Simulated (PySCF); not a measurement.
## Finite-field polarisability of Tc⁺ (technetium, charge +1)

[Kr] 4d5 5s1, high-spin 7S determinant. All numbers are calculated (PySCF 2.14, a scalar-relativistic core potential, in aug-cc-pwCVTZ-PP with ECP28MDF (8s8p7d4f3g, 122 functions)). Frozen: 4s2 4p6. Energy changes in a uniform field (μhartree):

| axis | F (au) | HF | MP2 | CCSD | CCSD(T) |
| --- | --- | --- | --- | --- | --- |
| x | 0.0021 | -103.496 | -89.018 | -91.605 | -90.995 |
| x | 0.0042 | -413.842 | -356.095 | -366.373 | -363.939 |

Q: Derive α along x at CCSD(T) from the two fields.

A: With ΔE = −αF²/2 − γF⁴/24, α = −(16 ΔE(F) − ΔE(2F))/(6F²) = 41.27 bohr³.

Q: And the mean polarisability at each level?

A: HF 46.94, MP2 40.37, CCSD 41.55, CCSD(T) 41.27 bohr³.

Time and hardware: the PySCF run behind this took 3.2 min (wall time) on one thread of Arm Neoverse V2. The host was shared, so the time is rough. Work shared with other runs, such as the integrals, isn't counted.
